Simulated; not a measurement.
Es XLI, 59 electrons, occupied as [Kr] 4d10 4f13.

Calculated with a radial shooting solver on a logarithmic mesh with Libxc functionals: Dirac Kohn-Sham, exchange-only PBE, spin-unpolarised, spherical densities, finite nucleus; open shells fill j = l - 1/2 first; Fermi nuclear charge, rms radius 5.85 fm (estimated from 0.836 A^(1/3) + 0.57 fm).

Energy parts (hartree):
| part | energy |
|---|---|
| total | -33112.4794 |
| kinetic | 42493.8561 |
| electron-nucleus | -83980.5956 |
| Hartree | 8862.5470 |
| exchange | -488.2869 |

Orbitals (lengths in bohr, moments of r in powers of bohr; <r^-3> diverges for s and p1/2):
orbital  occ.  eigenvalue (hartree)  <1/r>  <r^-3>
1s1/2       2             -5146.923  140.6       -
2s1/2       2             -1031.717  36.20       -
2p1/2       2             -1000.812  36.26       -
2p3/2       4             -796.6453  24.84   46350
3s1/2       2             -304.2666  13.08       -
3p1/2       2             -289.8597  13.01       -
3p3/2       4             -241.6661  9.976   11950
3d3/2       4             -218.9883  9.879    2146
3d5/2       6             -209.6229  9.317    1576
4s1/2       2             -116.2332  5.703       -
4p1/2       2             -109.5150  5.606       -
4p3/2       4             -95.96079  4.576    3447
4d3/2       4             -85.34453  4.421   598.1
4d5/2       6             -82.85489  4.227   428.5
4f5/2       6             -69.03018  4.016   113.8
4f7/2       7             -68.31079  3.944   105.7

The highest occupied level is 4f7/2 at -1858.8 eV. Summed over all electrons, <r^2> = 3.550 bohr^2, which gives a Langevin (diamagnetic) susceptibility term of -2.81 x 10^-6 cm^3/mol. For comparison, the ionisation energy in NIST's Atomic Spectra Database is 1780 eV (theoretical). In exact Kohn-Sham theory the highest level is minus the ionisation energy, but local and semilocal functionals leave it too shallow, through self-interaction and a potential that decays too fast; potentials with the right tail come closer.

Beside tabulated values, note that spin-unpolarised runs miss the spin-polarisation part of the exchange energy of open shells.

Timing: the calculation behind this took 0.12 s on one thread (processor not recorded).
